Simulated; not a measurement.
The first iterations of a band of CH$_{4}$NSb (7 atoms, charge 0, multiplicity 1).

Level of theory: RKS B3LYP-D4/def2-SVP.

```json
{
 "movable images": "9",
 "climbing image": "yes",
 "spring": "5.0 eV/Å²",
 "optimiser": "quadratic models (default)",
 "start path": "through a guess of the saddle point",
 "force threshold": "0.05 eV/Å",
 "iteration limit": "42",
 "end points": "relaxed"
}
```

Initial state:

```xyz
7
Properties=species:S:1:pos:R:3
C -0.896 -0.529 -0.776
N -0.718 -0.502 0.476
Sb 1.173 -0.049 1.289
H -1.892 -0.810 -1.173
H -0.138 -0.286 -1.552
H 0.633 1.481 1.872
H 1.839 0.694 -0.136
```

Final state:

```xyz
7
Properties=species:S:1:pos:R:3
C -0.979 -0.114 -1.305
N -0.714 -0.630 -0.155
Sb 0.823 -0.134 1.394
H -1.290 -1.418 0.147
H -0.289 0.732 -1.524
H 0.427 1.538 1.274
H 2.023 0.025 0.169
```

| iteration | highest image above the first end (eV) | largest band force component (eV/Å) |
| --- | --- | --- |
| 1 | 3.505 | 5.721 |
| 2 | 3.295 | 3.079 |
| 3 | 3.158 | 2.930 |
| 4 | 3.320 | 3.700 |
| 5 | 3.293 | 2.146 |
| 6 | 3.286 | 1.248 |
| 7 | 3.260 | 0.712 |
| 8 | 3.253 | 0.564 |
| 9 | 3.254 | 0.300 |
| 10 | 3.253 | 1.540 |

Task: Does the band converge within its limit, and where does its top end?

Result: The forces met the threshold. It ended after 32 iterations with the highest image 3.218 eV above the first end. Neighbouring images differ by up to 1.7 eV, so the band resolves the path poorly. A vibrational analysis at the climbing image gives one clearly imaginary mode, 1929i cm⁻¹: a first-order saddle point. The orbitals stay closed-shell, which can raise the energy where a bond breaks towards radicals; this wasn't checked here.

Run time: 11 min on 1 thread of Intel(R) Xeon(R) Platinum 8488C (Sapphire Rapids), on a shared host, peak memory 0.24 GiB.
